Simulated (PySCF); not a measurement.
Singlet and triplet states: B-XY, Y = H. Gas-phase values, no solvent. All species are anions (charge −1). An occupied level above zero means that the electron is not bound with this functional and is held only by the finite basis, so such values depend on the basis set and are not detachment energies. Strings in code marks are SMILES.

All values below come from PBE-D3(BJ)/def2-TZVPD // PBE0-D3(BJ)/def2-TZVPD in PySCF 2.14.0. 

```csv
species,highest occupied spin orbital (eV)
"X = H, multiplicity 3 (`[BH2-]`)",(withheld)
"X = fluoro, multiplicity 3 (`[BH-]F`)",3.33
"X = chloro, multiplicity 3 (`Cl[BH-]`)",(withheld)
"X = hydroxy, multiplicity 1 (`[BH-]O`)",–
"X = hydroxy, multiplicity 3 (`O[BH-]`)",2.88
"X = amino, multiplicity 3 (`N[BH-]`)",2.84
"X = silyl, multiplicity 3 (`[BH-][SiH3]`)",1.60
"X = boryl, multiplicity 3 (`[BH-]B`)",1.88
"X = ethynyl, multiplicity 3 (`[BH-]C#C`)",1.80
"X = mercapto, multiplicity 1 (`[BH-]S`)",–
"X = mercapto, multiplicity 3 (`[BH-]S`)",1.99
"X = isocyano, multiplicity 3 (`[BH-][N+]#[C-]`)",1.88
```

Problem. Complete the blanks.

Solution. 
- X = H, multiplicity 3 (`[BH2-]`), highest occupied spin orbital (eV): 2.80
- X = chloro, multiplicity 3 (`Cl[BH-]`), highest occupied spin orbital (eV): 2.68
